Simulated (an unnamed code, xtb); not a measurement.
# Isomers of C2H2F2Si in order of energy

4 gas-phase structures of C2H2F2Si, found in a search over its isomers (lower ones may exist). Each was relaxed with GFN2-xTB:

A. `C=C=[Si](F)F`, a singlet
B. `F[Si]1(F)C=C1`, a singlet
C. `FC#C[SiH2]F`, a singlet
D. `C#C[SiH](F)F`, a singlet

Task: Which do you expect lowest at r2SCAN-D4/def2-SVP, and how would the others follow?

Result: Calculated order at r2SCAN-D4/def2-SVP: D (0.0), B (6.8), A (34.3), C (57.3) kcal/mol.

Energies above the lowest of each column, in kcal/mol; the last columns are at B3LYP-D3(BJ)/def2-SVP geometries and were run for some of them only (a dash: not run or not comparable):

```json
{"structure": "D", "GFN2-xTB": "0.0", "HF/STO-3G": "0.0", "r2SCAN-D4/def2-SVP": "0.0", "B3LYP-D3(BJ)/def2-SVP": "0.0", "CCSD(T)/def2-SVP + ΔMP2/def2-TZVPP": "0.0"}
{"structure": "B", "GFN2-xTB": "37.2", "HF/STO-3G": "32.9", "r2SCAN-D4/def2-SVP": "6.8", "B3LYP-D3(BJ)/def2-SVP": "9.7", "CCSD(T)/def2-SVP + ΔMP2/def2-TZVPP": "12.3"}
{"structure": "A", "GFN2-xTB": "30.7", "HF/STO-3G": "63.7", "r2SCAN-D4/def2-SVP": "34.3", "B3LYP-D3(BJ)/def2-SVP": "34.7", "CCSD(T)/def2-SVP + ΔMP2/def2-TZVPP": "38.1"}
{"structure": "C", "GFN2-xTB": "39.0", "HF/STO-3G": "19.6", "r2SCAN-D4/def2-SVP": "57.3", "B3LYP-D3(BJ)/def2-SVP": "–", "CCSD(T)/def2-SVP + ΔMP2/def2-TZVPP": "–"}
```

Every level run on D puts it lowest or level with the lowest. Some further structures that were screened fall inside this span and aren't listed. Frequencies (B3LYP-D3(BJ)/def2-SVP) were run for A, B, D alone. ΔMP2 is the change of the MP2 energy from the smaller to the larger basis.

Over these structures GFN2-xTB departs from r2SCAN-D4/def2-SVP by 14.2 kcal/mol on average once a common shift is removed. The r2SCAN-D4/def2-SVP energy: about 2.4 s on a shared host (unnamed code).

Hardware used for the timed runs behind this: one thread of Arm Neoverse V1. The machines were shared with other jobs. The unnamed code was a development build.
